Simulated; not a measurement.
One change: `Br[SiH]1CO1` becomes `C[SiH]1CO1`.

PBE0-D4/def2-TZVP geometries, multiplicity 1.

Scalar relativity is left out up to krypton.

```json
{"property": "LUMO energy (B3LYP/def2-TZVPP) / eV", "`Br[SiH]1CO1`": "-0.69"}
{"property": "HOMO–LUMO gap (B3LYP/def2-TZVPP) / eV", "`Br[SiH]1CO1`": "6.92"}
{"property": "HOMO energy (PBE/def2-TZVPP) / eV", "`Br[SiH]1CO1`": "-6.55"}
{"property": "ideal-gas entropy at 298 K and 1 bar (rigid rotor, harmonic PBE0-D4/def2-TZVP) / J/(mol·K)", "`Br[SiH]1CO1`": "310"}
{"property": "size of the dipole moment (PBE/def2-TZVPP) / D", "`Br[SiH]1CO1`": "1.53"}
{"property": "HOMO energy (PBE0/def2-TZVPP) / eV", "`Br[SiH]1CO1`": "-7.83"}
```

Give the same properties after the change, and the shifts. (Best estimate.)

The program gave:
| property | `C[SiH]1CO1` | shift |
| --- | --- | --- |
| LUMO energy (B3LYP/def2-TZVPP) / eV | -0.12 | 0.57 |
| HOMO–LUMO gap (B3LYP/def2-TZVPP) / eV | 7.03 | 0.11 |
| HOMO energy (PBE/def2-TZVPP) / eV | -6.09 | 0.46 |
| ideal-gas entropy at 298 K and 1 bar (rigid rotor, harmonic PBE0-D4/def2-TZVP) / J/(mol·K) | 305 | -5 |
| size of the dipole moment (PBE/def2-TZVPP) / D | 2.15 | 0.62 |
| HOMO energy (PBE0/def2-TZVPP) / eV | -7.36 | 0.47 |

With PBE0 the HOMO rises by 0.47 eV and the LUMO rises by 0.59 eV, so the gap widens by about 0.12 eV. PBE moves the HOMO by 0.46 eV and ωB97M-V by 0.42 eV. The zero-point energy changes by 92.5 kJ/mol with +9 modes. Dipoles are sizes alone; their direction can turn.

B3LYP here is the variant with VWN-RPA as its local correlation; programs differ in this.

Spin–orbit coupling is left out; it splits and shifts lone-pair levels of the heavy atoms by tenths of an eV.

Positive LUMOs are unbound, so they and the gaps depend on the basis.

Wall times of runs on species here (7 to 10 atoms): PBE0-D4/def2-TZVPP single point (2 runs), 3.1 s each; B97M-V/def2-TZVPP single point (2 runs), 9 to 12 s each; wB97M-V/def2-TZVPP single point (2 runs), 11 to 13 s each; PBE0-D4/def2-TZVP relaxation (2 runs), 23 to 25 s each; PBE0-D4/def2-TZVP vibrational analysis (2 runs), 1.7 to 2.3 min each. They ran on 2 threads of AMD EPYC 7B13 or Arm Neoverse V2. The hosts were shared, so the times are rough. The program was a development build.
